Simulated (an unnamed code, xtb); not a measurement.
Final energies of CH6Cl2Si2 (drawn as [SiH3][C@H](Cl)[SiH2]Cl), multiplicity 1 in kcal/mol relative to the start "torsions set: Cl3-C2-Si4-Cl5 = 180 deg, H6-Si1-C2-Cl3 = -120 deg", each level at its own relaxed geometry (xtb for GFN2-xTB, else the unnamed code in def2-TZVP; the unnamed code runs restricted). An optimiser finds the nearest stationary point, so a lower structure may exist.

The structure taken as zero, at PBE0/def2-TZVP:

```xyz
11

Si    -1.3874     0.7425    -0.4596
C      0.1942    -0.2715    -0.6512
Cl    -0.2583    -1.9518    -1.1245
Si     1.2470    -0.5123     0.8810
Cl     1.9198     1.3219     1.5329
H     -1.0258     2.1553    -0.1780
H     -2.1794     0.1866     0.6651
H     -2.1664     0.6608    -1.7197
H      0.8026     0.1354    -1.4630
H      0.4288    -1.1175     1.9543
H      2.4247    -1.3492     0.5626
```
Charge 0, spin multiplicity 1.

| start | ends at PBE0 as | GFN2-xTB | PBE | PBE0 |
|---|---|---|---|---|
| torsions set: Cl3-C2-Si4-Cl5 = 180 deg, H6-Si1-C2-Cl3 = -120 deg | same bonds (C1) | 0.0 | 0.0 | 0.0 |
| torsions set: Cl3-C2-Si4-Cl5 = -60 deg, H6-Si1-C2-Cl3 = 60 deg | same bonds (C1); against the zero: another conformation, Cl–C–Si–Cl torsions 70° against 178° | 0.4 | 1.3 | [?] |

Task: Estimate the withheld PBE0 energies.

Result: 
- torsions set: Cl3-C2-Si4-Cl5 = -60 deg, H6-Si1-C2-Cl3 = 60 deg, PBE0: 1.2
